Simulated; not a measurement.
Values are calculated unless marked as measured or tabulated.
Problem. These are the eigenvalues of the occupied orbitals of an atom or ion with whole-number occupations (eV). Level of theory: scalar-relativistic Kohn-Sham, PBE, spin-unpolarised, spherical densities, point nucleus (a radial shooting solver on a logarithmic mesh with Libxc functionals).

orbital  eigenvalue
1s        -132744.4
2s        -25635.81
2p        -20911.33
3s        -6858.656
3p        -5564.761
3d        -4541.246
4s        -2070.495
4p        -1648.397
4d        -1258.442
4f        -857.6942
5s        -741.8468
5p        -603.7733
5d        -465.5454
6s        -355.9635

Which element is it, and in what charge state? The configuration may be excited.

Solution. Z = 97, berkelium, charge +18: Bk18+ in [Xe] 4f14 5d10 6s1. The list shows which subshells hold electrons but not how many an open one holds; the 1s level, -4878.3 hartree, gives Z - s = 98.8 by -(Z - s)^2/2, which with screening and relativity narrows Z to a few neighbours, and the depths of the outer levels then fix element, charge and occupations together.

Cost: the run behind this needed 0.16 s of wall time on one thread (processor not recorded).
